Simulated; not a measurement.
Es IV, configuration [Rn] 5f9.75 7p0.25 (fractional occupations, a model configuration). Calculated with a radial shooting solver on a logarithmic mesh with Libxc functionals: Dirac Kohn-Sham, PBEsol, spin-unpolarised, spherical densities, finite nucleus; open shells fill j = l - 1/2 first; Fermi nuclear charge, rms radius 5.85 fm (estimated from 0.836 A^(1/3) + 0.57 fm).

Normalised radial functions P(r) = r R(r) (large component), r in bohr:

r            5f7/2
0.0005948   0.0000
0.0009537   0.0000
0.001529    0.0000
0.002471    0.0000
0.003961    0.0000
0.006351    0.0000
0.01018     0.0002
0.01645     0.0011
0.02638     0.0058
0.04229     0.0263
0.06834     0.1005
0.1096      0.2820
0.1757      0.5114
0.2816      0.4061
0.4551     -0.3266
0.7296     -0.9833
1.17       -0.8755
1.89       -0.4123
3.031      -0.1045
4.859      -0.0102
7.79       -0.0002

5f7/2: eigenvalue -34.426 eV, 1 radial node at r = 0.380 bohr, <r> = 1.10 bohr, 90 % of the charge inside 1.75 bohr.

Timing: the calculation behind this took 0.25 s (wall time) on one thread (processor not recorded).
